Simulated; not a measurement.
A rate constant, worked out

An elementary step of CH₅ClOSi, singlet (CH₅ClOSi ([CH3][SiH]([OH])[Cl]) → CH₃ClSi ([CH2][SiH][Cl]) + H₂O (still joined by a long Si–O bond); Si–O, C–H broken or loosened, O–H formed or tightened). The start structure is the reactant molecule, and the electronic barrier above it is 3.387 eV by CCSD(T) at an estimated basis limit (MP2 extrapolated from triple and quadruple zeta, plus CCSD(T) − MP2 in triple zeta). Basis: def2-TZVPP and def2-QZVPP; cores frozen in the correlated methods. Extrapolation: Hartree–Fock as exp(−7.88 √X), correlation as X^−2.97. Harmonic wavenumbers at PBE0-D4/def2-TZVP, in cm⁻¹:

Start: 144, 179, 222, 269, 302, 517, 677, 738, 749, 843, 860, 889, 957, 1281, 1442, 1444, 2227, 3056, 3144, 3150, 3924.

Saddle: 374i, 145, 222, 295, 386, 452, 500, 608, 662, 696, 782, 838, 887, 953, 1363, 1440, 2278, 2527, 3142, 3223, 3773.

(1) Work out the transition-state-theory rate constant at 600 K from these numbers alone (harmonic vibrations; rotation, path degeneracy and anharmonicity left out), and the Wigner tunnelling factor. Use 1 cm⁻¹ = 1.2398 × 10⁻⁴ eV and k_B = 8.617 × 10⁻⁵ eV/K.

T1 diagnostic: at most 0.013.

Results:

(1) Zero-point energies, half the sums: start 27014/2 cm⁻¹ = 1.6747 eV; saddle, real modes only, 25172/2 cm⁻¹ = 1.5605 eV.
Barrier with zero-point energy: 3.387 + 1.5605 − 1.6747 = 3.2728 eV.
k_BT = 0.05170 eV, so the barrier is 63.30 k_BT.
Vibrational partition functions from the zero-point level, ln q = −Σ ln(1 − exp(−hν/k_BT)): start 6.133, saddle 5.391.
k = (k_BT/h) exp(ln q‡ − ln q) exp(−E0/k_BT), with log₁₀(k_BT/h in s⁻¹) = 13.10: log₁₀ k = 13.10 + (-0.742 − 63.30)/2.3026 = -14.71, so k ≈ 2 × 10^(-15) s⁻¹.
Wigner factor: 1 + (hν‡/k_BT)²/24 = 1 + (0.90)²/24 = 1.03. A change of 1 kcal/mol (0.043 eV) in the barrier would change k by a factor of 2.3 at this temperature.

Labels in which every atom is bracketed show which atoms are joined, not bond orders.

For scale, one of the runs: CCSD(T)/def2-TZVPP, 216 basis functions, launched by `dft run in.yaml --threads 4 --pin off --events-out ev --progress --plain --max-ram 9574MiB`. Time: 59 s of wall clock on 4 CPU threads of an Arm Neoverse V2; the host was shared. Peak host memory: 3.1 GiB.
